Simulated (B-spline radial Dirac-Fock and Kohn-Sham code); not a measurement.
**Conversion-electron coefficients: At, 1970 keV**

Z = 85 (astatine), transition energy 1970 keV. These are calculated numbers from an atomic code on a B-spline grid; the model is a Dirac-Hartree-Slater potential of the neutral atom with a Latter tail (no hole, which puts coefficients of high multipoles low close above an edge), finite nucleus with surface currents. Subshells that would emit electrons below 1 keV are left out, and so is internal pair formation.

Input file task.json (cfg lists n, l and occupation; rrms is the nuclear radius in fm):

```json
{"items": [{
  "Z": 85,
  "q": 0,
  "cfg": [[1, 0, 2], [2, 0, 2], [2, 1, 6], [3, 0, 2], [3, 1, 6], [3, 2, 10], [4, 0, 2], [4, 1, 6], [4, 2, 10], [4, 3, 14], [5, 0, 2], [5, 1, 6], [5, 2, 10], [6, 0, 2], [6, 1, 5]],
  "A": 210,
  "rrms": 5.5391,
  "do": "conversion",
  "gamma": [1970.0],
  "edges": {"K": 95730.0, "L1": 17493.0, "L2": 16785.0, "L3": 14214.0, "M1": 4317.0, "M2": 4008.0, "M3": 3426.0, "M4": 2909.0, "M5": 2787.0, "N1": 1042.0, "N2": 886.0, "N3": 740.0, "N4": 533.0, "N5": 507.0, "N6": 210.0, "N7": 210.0, "O1": 195.0, "O2": 148.0, "O3": 115.0}
}]}
```

Command: `python xray2_run.py task.json out`

| subshell | electron energy (keV) | E1 | E4 | M1 | M4 | M5 |
| --- | --- | --- | --- | --- | --- | --- |
| K | 1874.27 | 0.000746 | 0.00586 | 0.00322 | 0.0187 | 0.0272 |
| L1 | 1952.51 | 0.000104 | 0.000981 | 0.000498 | 0.00332 | 0.00512 |
| L2 | 1953.21 | 5.86e-06 | 0.000321 | 4.24e-05 | 0.000550 | 0.00102 |
| L3 | 1955.79 | 3.76e-06 | 2.86e-05 | 3.68e-06 | 9.16e-05 | 0.000263 |
| M1 | 1965.68 | 2.38e-05 | 0.000232 | 0.000116 | 0.000794 | 0.00124 |
| M2 | 1965.99 | 1.53e-06 | 8.55e-05 | 1.11e-05 | 0.000147 | 0.000274 |
| M3 | 1966.57 | 1.01e-06 | 7.93e-06 | 9.96e-07 | 2.61e-05 | 7.57e-05 |
| M4 | 1967.09 | 3.28e-09 | 1.02e-07 | 3.48e-09 | 3.71e-07 | 1.25e-06 |
| M5 | 1967.21 | 1.00e-08 | 3.80e-08 | 9.51e-09 | 4.70e-08 | 1.74e-07 |
| total |  | 0.000895 | 0.00762 | 0.00393 | 0.0240 | 0.0357 |

**Question.** For a pure E4 transition, what fraction of decays emits a photon?

**Answer.** 1/(1 + α) = 0.992 with the total α = 0.00762; the total includes the outer subshells that are not listed, and pair formation is not counted.
